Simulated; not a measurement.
All-electron atom: Xe in [Kr] 4d10 5s2 5p5 6s1 (not the ground configuration). All-electron calculation, non-relativistic Kohn-Sham, LDA (Slater exchange, Perdew-Zunger correlation), spin-polarised, spherical densities, point nucleus; open shells are filled with parallel spins first (spin-orbit coupling, left out, can overturn this in heavy ions); relativity is left out, which matters for an element this heavy. Program: a radial shooting solver on a logarithmic mesh with Libxc functionals.

Local quantities along the radius. ELF = 1/(1 + alpha^2) is the electron localisation function; alpha = (tau - tau_W)/tau_unif compares the Pauli kinetic energy density with that of the uniform gas (summed over spins); 4 pi r^2 rho is in e/bohr; r v_xc is r times the local exchange-correlation potential of spin up (hartree bohr); s = |grad rho|/(2 (3 pi^2)^(1/3) rho^(4/3)) is the reduced gradient.

r (bohr)    ELF      alpha  4 pi r^2 rho    r v_xc       s
0.0024    0.999    0.02466         6.202   -0.1047  0.3956
0.002817  0.999    0.02620         8.166   -0.1210  0.4014
0.003279  0.999    0.02802         10.53   -0.1385  0.4080
0.003848  0.999    0.03045         13.64   -0.1593  0.4161
0.004516  0.999    0.03357         17.48   -0.1825  0.4259
0.005299  0.999    0.03765         22.12   -0.2083  0.4376
0.006219  0.998    0.04309         27.60   -0.2366  0.4515
0.007298  0.997    0.05047         33.85   -0.2671  0.4682
0.008496  0.996    0.06017         40.36   -0.2980  0.4871
0.00997   0.994    0.07465         47.50   -0.3320  0.5109
0.0117    0.991    0.09603         54.46   -0.3666  0.5391
0.01373   0.984     0.1287         60.61   -0.4009  0.5722
0.01611   0.969     0.1802         65.24   -0.4335  0.6100
0.01876   0.937     0.2587         67.67   -0.4619  0.6486
0.02201   0.866     0.3933         67.87   -0.4880  0.6869
0.02583   0.729     0.6102         65.93   -0.5101  0.7107
0.03031   0.538     0.9263         62.88   -0.5302  0.6983
0.03557   0.380      1.278         60.47   -0.5525  0.6252
0.04141   0.318      1.464         60.55   -0.5820  0.5011
0.0486    0.354      1.349         64.46   -0.6273  0.3645
0.05703   0.480      1.040         72.14   -0.6874  0.2866
0.06692   0.631     0.7655         81.32   -0.7551  0.2842
0.07853   0.724     0.6175         88.16   -0.8189  0.3340
0.09143   0.735     0.5998         89.17   -0.8657  0.4042
0.1073    0.655     0.7265         83.54   -0.8949  0.4752
0.1259    0.485      1.030         74.13   -0.9088  0.4980
0.1478    0.350      1.364         66.92   -0.9285  0.4185
0.1734    0.367      1.312         66.57   -0.9796  0.2810
0.2035    0.529     0.9430         71.95    -1.062  0.2251
0.2369    0.690     0.6706         75.84    -1.139  0.2779
0.278     0.758     0.5644         71.24    -1.179  0.4027
0.3262    0.696     0.6605         56.45    -1.156  0.5682
0.3828    0.428      1.157         38.62    -1.081  0.7001
0.4492    0.198      2.014         27.26    -1.022  0.5586
0.523     0.274      1.627         25.61    -1.058  0.2434
0.6137    0.603     0.8107         28.75    -1.163  0.1945
0.7202    0.767     0.5505         29.51    -1.241  0.3291
0.8452    0.751     0.5763         24.82    -1.243  0.5076
0.9918    0.595     0.8246         17.24    -1.172  0.6922
1.155     0.361      1.331         11.03    -1.079  0.7982
1.355     0.247      1.746         7.292    -1.014  0.7103
1.59      0.371      1.301         5.733    -1.009  0.5551
1.866     0.645     0.7424         4.849    -1.023  0.5740
2.19      0.773     0.5426         3.778    -1.009  0.7441
2.549     0.733     0.6042         2.588   -0.9534  0.9962
2.992     0.512     0.9762         1.493   -0.8610   1.334
3.511     0.222      1.871        0.7819   -0.7617   1.632
4.12      0.136      2.518        0.4317   -0.6916   1.599
4.835     0.299      1.533        0.2909   -0.6653   1.301
5.673     0.769     0.5484        0.2220   -0.6565   1.292
6.605     0.969     0.1794        0.1625   -0.6322   1.653
7.751     0.997    0.05523       0.09836   -0.5742   2.397
9.096     1.000    0.01747       0.04707   -0.4843   3.700
10.67     1.000   0.005579       0.01717   -0.3754   6.093
12.53     1.000   0.001737      0.004640   -0.2647   10.84
14.58     1.000  0.0005366     0.0009878   -0.1724   20.39
17.11     1.000  0.0001376     0.0001368  -0.09783   43.98

On this mesh the ELF has minima near r = 0.041, 0.15, 0.45, 1.4, 4.1 bohr, which separate the shells, and maxima near 0.091 (0.74), 0.28 (0.76), 0.72 (0.77), 2.2 (0.77).

The run behind this took 0.24 s of wall time on one thread (processor not recorded).
